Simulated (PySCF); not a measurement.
Calculated molecular-ion clusters (M+•, centroid m/z and relative intensity) of several compounds:

1. 155.0512 (100.0), 156.0534 (8.5), 157.0475 (4.8), 158.0496 (0.4)
2. 156.0499 (100.0), 157.0533 (8.8), 158.0567 (0.3)
3. 257.9908 (100.0), 258.9905 (5.2), 259.9881 (3.6)
4. 197.9321 (94.9), 198.9316 (10.4), 199.9305 (100.0), 200.9300 (10.7), 201.9281 (26.8), 202.9276 (2.6), 203.9252 (1.5)

Lines and terms under 0.3 % are left out. Candidates, as SMILES:
A. `O[SiH2][BiH2]`
B. `[NH3+][Ga@@H-]([Cl])[N]([SiH3])[SiH3]`
C. `CP(C)c1ccccc1F`
D. `C(C=C)n1ncc(SC)n1`

Question: Match clusters and compounds, and give each formula.

Answer: 
1 = D, C6H9N3S, monoisotopic mass of the neutral 155.0517 u; relative to that species, one 13C gives 6.5 % at +1, one 15N gives 1.1 % at +1, one 33S gives 0.8 % at +1 and one 34S gives 4.5 % at +2.
2 = C, C8H10FP, monoisotopic mass of the neutral 156.0504 u; relative to that species, one 13C gives 8.7 % at +1.
3 = A, BiH5OSi, monoisotopic mass of the neutral 257.9914 u; relative to that species, one 29Si gives 5.1 % at +1 and one 30Si gives 3.3 % at +2.
4 = B, ClGaH10N2Si2, monoisotopic mass of the neutral 197.9327 u; relative to that species, one 29Si gives 10.2 % at +1, one 15N gives 0.7 % at +1, one 71Ga gives 66.4 % at +2, one 37Cl gives 32.0 % at +2 and one 30Si gives 6.7 % at +2.

Question: Weight all lines of cluster 2 by their intensities. What mean results?

Answer: 156.137 u over all lines, faint ones too (the ion lacks one electron, 0.0005 u); standard atomic weights give 156.140 g/mol for C8H10FP.

Question: Give the exact less the nominal mass of each, in mDa.

Answer: BiH5OSi -8.6, ClGaH10N2Si2 -67.3, C8H10FP +50.4, C6H9N3S +51.7 (neutral, monoisotopic).

Abundances used (%; other tables differ somewhat): 12C 98.93, 13C 1.07; 14N 99.632, 15N 0.368; 32S 94.93, 33S 0.76, 34S 4.29, 36S 0.02; 1H 99.9885, 2H 0.0115; 16O 99.757, 17O 0.038, 18O 0.205; 28Si 92.2297, 29Si 4.6832, 30Si 3.0872; 69Ga 60.108, 71Ga 39.892; 35Cl 75.78, 37Cl 24.22.

A cluster can't tell isomers apart.

Time and hardware: 4 timed runs behind this (inputs of 8 to 20 atoms) took 38 s to 9 min of wall time each, on one thread of various Arm Neoverse and Intel Xeon processors (where recorded). Some hosts were shared, so the times are rough.
